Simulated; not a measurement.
Rf+, configuration [Rn] 5f14 6d1 7s2 (the NIST ground configuration).

Calculated with a radial shooting solver on a logarithmic mesh with Libxc functionals: Dirac Kohn-Sham, PBE, spin-unpolarised, spherical densities, point nucleus; open shells fill j = l - 1/2 first.

Energy parts (Ry):
total: -77557.5325
kinetic: 104085.6874
electron-nucleus: -208682.0961
Hartree: 28252.1893
exchange-correlation: -1213.3131

Orbitals (lengths in bohr, moments of r in powers of bohr; <r^-3> diverges for s and p1/2; r(max) is where P^2 peaks):
| orbital | occ. | eigenvalue (Ry) | r(max) | <r^-3> |
|---|---|---|---|---|
| 1s1/2 | 2 | -11597.58 | 0.006307 | - |
| 2s1/2 | 2 | -2275.659 | 0.03963 | - |
| 2p1/2 | 2 | -2200.433 | 0.02710 | - |
| 2p3/2 | 4 | -1670.469 | 0.03777 | 55700 |
| 3s1/2 | 2 | -596.3104 | 0.1130 | - |
| 3p1/2 | 2 | -562.5924 | 0.1038 | - |
| 3p3/2 | 4 | -436.5904 | 0.1247 | 14600 |
| 3d3/2 | 4 | -386.8385 | 0.09488 | 2630 |
| 3d5/2 | 6 | -363.5127 | 0.1002 | 1863 |
| 4s1/2 | 2 | -162.8942 | 0.2505 | - |
| 4p1/2 | 2 | -147.2699 | 0.2456 | - |
| 4p3/2 | 4 | -112.4658 | 0.2846 | 4121 |
| 4d3/2 | 4 | -88.83440 | 0.2708 | 715.3 |
| 4d5/2 | 6 | -82.83369 | 0.2813 | 490.4 |
| 4f5/2 | 6 | -51.70387 | 0.2329 | 129.6 |
| 4f7/2 | 8 | -49.99894 | 0.2374 | 119.0 |
| 5s1/2 | 2 | -39.01442 | 0.5055 | - |
| 5p1/2 | 2 | -32.45102 | 0.5145 | - |
| 5p3/2 | 4 | -23.12862 | 0.5906 | 1095 |
| 5d3/2 | 4 | -13.78419 | 0.6198 | 165.6 |
| 5d5/2 | 6 | -12.42780 | 0.6429 | 111.0 |
| 6s1/2 | 2 | -6.25973 | 1.047 | - |
| 6p1/2 | 2 | -4.23096 | 1.125 | - |
| 6p3/2 | 4 | -2.71955 | 1.343 | 162.2 |
| 5f5/2 | 6 | -1.97365 | 0.7354 | 17.51 |
| 5f7/2 | 8 | -1.75445 | 0.7512 | 15.56 |
| 7s1/2 | 2 | -0.91184 | 2.654 | - |
| 6d3/2 | 1 | -0.72779 | 1.819 | 10.42 |
| 6d5/2 | 0 | -0.64739 | 1.948 | 6.313 |

The highest occupied level is 6d3/2 at -9.902 eV. For comparison, the ionisation energy in NIST's Atomic Spectra Database is 14.35 eV (theoretical). In exact Kohn-Sham theory the highest level is minus the ionisation energy, but local and semilocal functionals leave it too shallow, through self-interaction and a potential that decays too fast; potentials with the right tail come closer. Summed over all electrons, <r^2> = 71.25 bohr^2, which gives a Langevin (diamagnetic) susceptibility term of -56.4 x 10^-6 cm^3/mol.

Beside tabulated values, note that spin-unpolarised runs miss the spin-polarisation part of the exchange energy of open shells.

The run behind this needed 0.23 s (wall time) on one thread (processor not recorded).
